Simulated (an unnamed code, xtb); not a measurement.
GFN2-xTB against PBE0-D3(BJ) for H3O2Si2 (charge -1), multiplicity 1. Each level is taken at its own relaxed geometries (xtb for GFN2-xTB; the unnamed code for the rest; where no basis is named, def2-TZVPD; DFT functionals carry a dispersion term only where D3 is named).

The structure compared is the lowest at PBE0-D3(BJ) among those that both levels reach and that pass the checks made (modes over 15 cm⁻¹, clear bonding, no singlet with degenerate open orbitals and, where defined, T1 under 0.022 for singlets or 0.03 for open shells and <S²> within 0.1 of the pure value). Its geometry at PBE0-D3(BJ):

```xyz
7

Si     1.4532    -0.8530    -0.0289
O      0.1891    -0.4295     1.1958
Si    -0.7957     0.0956     0.0071
O      0.1745    -0.3728    -1.2169
H      2.1994     0.5285    -0.0009
H     -1.0642     1.5779     0.0436
H     -2.1563    -0.5467     0.0002
```
Charge -1, spin multiplicity 1.

At GFN2-xTB another end (bonds 1 H–O, 3 H–Si, 2 O–Si, 1 Si–Si; Cs) lies 1524.9 kcal/mol lower (xTB's electronic state there is unchecked); it is left out because it is an artefact of the xTB run, not a real isomer: the geometry has collapsed, with Si–Si and O–Si distances far shorter than real bonds.

```json
[
 {"quantity": "O[Si-]1O[SiH2]1 (C1) above O1[SiH-]O[SiH2]1 (Cs) (kcal/mol)", "GFN2-xTB": "49.9", "PBE0-D3(BJ)": "27.5", "GFN2-xTB − PBE0-D3(BJ)": "+22.4"},
 {"quantity": "[O-][Si@H]1O[SiH2]1 (C1) above O1[SiH-]O[SiH2]1 (Cs) (kcal/mol)", "GFN2-xTB": "5.8", "PBE0-D3(BJ)": "19.2", "GFN2-xTB − PBE0-D3(BJ)": "-13.4"},
 {"quantity": "shortest O–Si bond (Å)", "GFN2-xTB": "1.609", "PBE0-D3(BJ)": "1.631", "GFN2-xTB − PBE0-D3(BJ)": "-0.022"},
 {"quantity": "longest O–Si bond (Å)", "GFN2-xTB": "1.835", "PBE0-D3(BJ)": "1.810", "GFN2-xTB − PBE0-D3(BJ)": "+0.025"},
 {"quantity": "shortest Si–H bond (Å)", "GFN2-xTB": "1.477", "PBE0-D3(BJ)": "1.505", "GFN2-xTB − PBE0-D3(BJ)": "-0.028"},
 {"quantity": "longest Si–H bond (Å)", "GFN2-xTB": "1.500", "PBE0-D3(BJ)": "1.570", "GFN2-xTB − PBE0-D3(BJ)": "-0.071"},
 {"quantity": "highest mode (cm⁻¹)", "GFN2-xTB": "2130", "PBE0-D3(BJ)": "2120", "GFN2-xTB − PBE0-D3(BJ)": "+9"},
 {"quantity": "harmonic zero-point energy (kcal/mol)", "GFN2-xTB": "19.08", "PBE0-D3(BJ)": "20.53", "GFN2-xTB − PBE0-D3(BJ)": "-1.45"}
]
```

Energy differences are electronic, without zero-point terms. The ab initio and DFT runs are restricted. Only some starts were tried; other isomers or loose complexes may lie lower. Modes are matched by rank, not by symmetry. 

PBE0-D3(BJ) is itself an approximate functional, so these are differences between two approximations. Differences are taken before rounding.
Bonds are judged by distance (1.2 times the sum of covalent radii, 1.32 for bridging hydrogen, 1.5 where pieces are held stiffly; atoms across a flat four-ring of two O, N, S or halogen bridges, and doubly bridged s-block atoms, are not joined).
